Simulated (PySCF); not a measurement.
Computed with PBE-D3(BJ)/def2-TZVP // B3LYP-D3(BJ)/def2-SVP in PySCF. Gas-phase values, no solvent. 

Reference species (SMILES): `Cc1cc([SiH3])cc2sccc12` (neutral, multiplicity 1).

* **dipole moment**: 1.82 D
* **HOMO–LUMO gap**: 3.51 eV

Changed species: `c1(c(cc2c(ccs2)c1)C)[SiH3]`.

Question: What does the change do to the dipole moment and HOMO–LUMO gap?

Answer: the dipole moment falls by 1.20 D, to 0.62 D; the HOMO–LUMO gap goes up by 0.21 eV, to 3.72 eV.
